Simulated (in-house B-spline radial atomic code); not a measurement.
Whole-atom quantities along the 52-electron series, configuration [Kr] 4d10 4f6. Breit and QED terms are first order and not part of the total energy; the density at the nucleus is averaged over the nuclear charge. Computed with a B-spline radial code for spherical atoms: Dirac-Hartree-Fock, average of the configuration, finite nuclei.

```csv
ion,Z,E/Z² (Eh),Σ<r²> (bohr²),n(0)/Z³ (bohr⁻³),Lamb diamagnetic shielding (ppm),repulsion over attraction,Breit energy (eV),self-energy (eV),vacuum polarisation (eV),Dirac less non-relativistic energy (Eh)
Er16+,68,-2.8129,9.3886,2.5782,8213.65,0.13031,341.66,276.43,-45.735,-593.49
Tm17+,69,-2.8301,8.8549,2.6798,8385.03,0.12875,359.28,291.98,-49.004,-633.59
Yb18+,70,-2.8472,8.37,2.769,8557.87,0.12719,377.55,308.23,-52.463,-675.78
Lu19+,71,-2.8642,7.9274,2.8664,8732.32,0.12566,396.48,325.21,-56.141,-720.22
Hf20+,72,-2.881,7.5217,2.9833,8908.52,0.12413,416.1,342.95,-60.062,-767.06
Ta21+,73,-2.8977,7.1484,3.1016,9086.43,0.12262,436.42,361.5,-64.224,-816.32
W22+,74,-2.9144,6.8038,3.2239,9266.16,0.12112,457.46,380.87,-68.642,-868.11
Re23+,75,-2.9309,6.4848,3.3552,9447.79,0.11963,479.23,401.11,-73.339,-922.56
Os24+,76,?,?,?,?,?,?,?,?,?
Ir25+,77,?,?,?,?,?,?,?,?,?
Pt26+,78,?,?,?,?,?,?,?,?,?
Au27+,79,-2.9961,5.416,3.9422,10194.8,0.11385,574.02,491.42,-95.22,-1169.05
Hg28+,80,-3.0122,5.1911,4.1061,10387.1,0.11244,599.75,516.55,-101.56,-1238.46
Tl29+,81,-3.0283,4.9801,4.2843,10581.8,0.11105,626.33,542.79,-108.31,-1311.26
Pb30+,82,-3.0444,4.7819,4.4676,10779.1,0.10968,653.78,570.19,-115.47,-1387.55
Bi31+,83,-3.0604,4.5954,4.663,10978.9,0.10831,682.14,598.8,-123.08,-1467.52
Po32+,84,-3.0764,4.4196,4.8607,11181.5,0.10697,711.41,628.66,-131.15,-1551.25
At33+,85,-3.0924,4.2537,5.097,11387.1,0.10563,741.64,659.83,-139.78,-1639.09
```

**Question.** Fill in the row of Os24+.

**Answer.** E/Z² (Eh): -2.9473; Σ<r²> (bohr²): 6.1887; n(0)/Z³ (bohr⁻³): 3.4844; Lamb diamagnetic shielding (ppm): 9631.34; repulsion over attraction: 0.11816; Breit energy (eV): 501.75; self-energy (eV): 422.25; vacuum polarisation (eV): -78.317; Dirac less non-relativistic energy (Eh): -979.73.

**Question.** Fill in the row of Ir25+.

**Answer.** E/Z² (Eh): -2.9636; Σ<r²> (bohr²): 5.9132; n(0)/Z³ (bohr⁻³): 3.6333; Lamb diamagnetic shielding (ppm): 9817.01; repulsion over attraction: 0.11671; Breit energy (eV): 525.04; self-energy (eV): 444.31; vacuum polarisation (eV): -83.62; Dirac less non-relativistic energy (Eh): -1039.82.

**Question.** Fill in the row of Pt26+.

**Answer.** E/Z² (Eh): -2.9799; Σ<r²> (bohr²): 5.6562; n(0)/Z³ (bohr⁻³): 3.7818; Lamb diamagnetic shielding (ppm): 10004.8; repulsion over attraction: 0.11527; Breit energy (eV): 549.12; self-energy (eV): 467.36; vacuum polarisation (eV): -89.242; Dirac less non-relativistic energy (Eh): -1102.87.

**Question.** With what power of Z does the column «vacuum polarisation (eV)» change over this range?

**Answer.** A fit of the logarithm of its size against log Z from Z = 68 to 85 has slope 5.00.

Time and hardware: 36 timed runs behind this needed 0.06 to 1.7 s of wall time each (median 0.54 s), on one thread (processor not recorded).
